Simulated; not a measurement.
Problem. The mean radii <r> (bohr) of the occupied orbitals of an atom or ion are listed with their occupations. Method: Dirac Kohn-Sham, PBE, spin-unpolarised, spherical densities, finite nucleus; Fermi nuclear charge, rms radius of each element as measured or else 0.836 A^(1/3) + 0.57 fm; computed with a radial shooting solver on a logarithmic mesh with Libxc functionals.

orbital     occ.      <r>
1s1/2          2  0.01181
2s1/2          2  0.04866
2p1/2          2  0.03877
2p3/2          4  0.05031
3s1/2          2   0.1274
3p1/2          2   0.1188
3p3/2          4   0.1394
3d3/2          4   0.1196
3d5/2          6   0.1255
4s1/2          2   0.2746
4p1/2          2   0.2712
4p3/2          4   0.3103
4d3/2          4   0.3037
4d5/2          6   0.3148
4f5/2          6   0.2970
4f7/2          8   0.3023
5s1/2          2   0.5568
5p1/2          2   0.5726
5p3/2          4   0.6546
5d3/2          4   0.7142
5d5/2          6   0.7422
6s1/2          2    1.233
6p1/2          2    1.375
6p3/2          4    1.667
5f5/2    5.57143    1.065
5f7/2    7.42857    1.111
7s1/2          1    3.460

Name the element and its charge. Open shells, if any, are shared by 2j + 1.

Solution. Z = 101, mendelevium, charge +1: Md+ in [Rn] 5f13 7s1. The 1s radius gives Z: for a bare nucleus <r> = (2 gamma + 1)/(2Z) with gamma = sqrt(1 - (Z/c)^2), 0.01164 bohr for Z = 101, and screening makes it slightly larger (0.01181 here). The occupations add up to 100, and the charge is Z minus that.

The calculation behind this needed 0.28 s of wall time on one thread (processor not recorded).
